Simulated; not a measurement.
Someone proposes this structure and relaxes it. [Ge3H7]+ (intended: bonds 2 Ge–Ge, 7 Ge–H), flat 2D drawing taken as the geometry.

```xyz
10

Ge     2.1598     0.2569     0.0000
Ge     0.0000    -0.9901     0.0000
Ge    -2.1599     0.2569     0.0000
H      3.4610     1.0082     0.0000
H      2.9123    -1.0465     0.0000
H      1.4094     1.5567     0.0000
H      0.0000    -2.5602     0.0000
H     -3.4607     1.0079     0.0000
H     -2.9122    -1.0460     0.0000
H     -1.4097     1.5562     0.0000
```
Charge +1, spin multiplicity 1.

Level of theory: PBE0/def2-TZVP, restricted.

After 49 energy evaluations the energy has fallen by 590.5 kJ/mol and it rearranges. Against the intended bonding: Newly counted as bonds: Ge2–H5 (2.91 → 1.81 Å). The end point (C1): minimum.

Final geometry:
```xyz
10

Ge     2.1081     0.4035     0.2741
Ge     0.1668    -0.8350     0.1493
Ge    -2.0858     0.1455     0.1580
H      3.4528    -0.2395    -0.0448
H      1.1018     0.0116    -1.1472
H      2.0179     1.9234     0.3325
H      0.5182    -2.2787    -0.2262
H     -2.7231    -0.3419    -1.1396
H     -2.7110    -0.4398     1.4214
H     -1.8457     1.6508     0.2225
```

Another start of this set ends 8.98 kJ/mol lower at this level (the intended structure, bonds 2 Ge–Ge, 7 Ge–H; C2v). The run left the plane of its flat start without a push: numerical noise or an electronic solution of lower symmetry broke it. Bonds are judged by distance (1.2 times the sum of covalent radii, 1.32 for bridging hydrogen, 1.5 where pieces are held stiffly; atoms across a flat four-ring of two O, N, S or halogen bridges, and doubly bridged s-block atoms, are not joined).
